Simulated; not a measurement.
Consider the silylene formation by 1,1-elimination: `C[SiH2][SiH](Cl)Cl` → `C[SiH2]Cl` + `[SiH]Cl`.

Computed with an electronic-structure code on PBE0-D4/def2-TZVP structures; ΔE is electronic, products minus reactants. CCSD(T)/CBS is the MP2 limit (def2-TZVPP, def2-QZVPP) plus CCSD(T) − MP2 in def2-TZVPP, frozen cores. This one scheme is used for every species. Functionals use def2-TZVPP. B3LYP here is the variant with VWN-RPA as its local correlation; programs differ in this. HSE06 is defined as in plane-wave codes. Each species was taken in one conformer, which may not be the lowest.

CCSD(T)/CBS gives +46.3 kcal/mol.

Another level gave +40.3 kcal/mol. Which?
A. HSE06/def2-TZVPP
B. B3LYP/def2-TZVPP
C. PBE0-D4/def2-TZVPP
D. BHLYP/def2-TZVPP

B. B3LYP 40.3, PBE0-D4 50.5, HSE06 47.8, BHLYP 43.0 kcal/mol.

Largest T1 diagnostic among the species: 0.013.

From BLYP to BHLYP (50 % exact exchange), in def2-TZVPP and without D4, ΔE moves by +6.1 kcal/mol. Leaving LDA and LC-ωPBE aside and taking each functional with its dispersion term where it has one, the values, not all of them listed here, spread over 8.6 kcal/mol, from BLYP-D4 to r2SCAN0-D4. LDA lies +7.8 kcal/mol from PBE without D4.

CCSD(T)/CBS has its own doubt, a few kJ/mol and more with outer-core shells, so smaller differences from it don't rank the levels.

Wall times of runs on species here (3 to 11 atoms): BLYP-D4/def2-TZVPP single point (3 runs), 1.2 to 2 s each; r2SCAN0-D4/def2-TZVPP single point (3 runs), 2.3 to 5.5 s each; PBE0-D4/def2-TZVP relaxation (3 runs), 5.5 to 21 s each; PBE0-D4/def2-TZVP vibrational analysis (3 runs), 11 s to 1.8 min each. They ran on 2 to 4 threads (processor not recorded). The program was a development build.
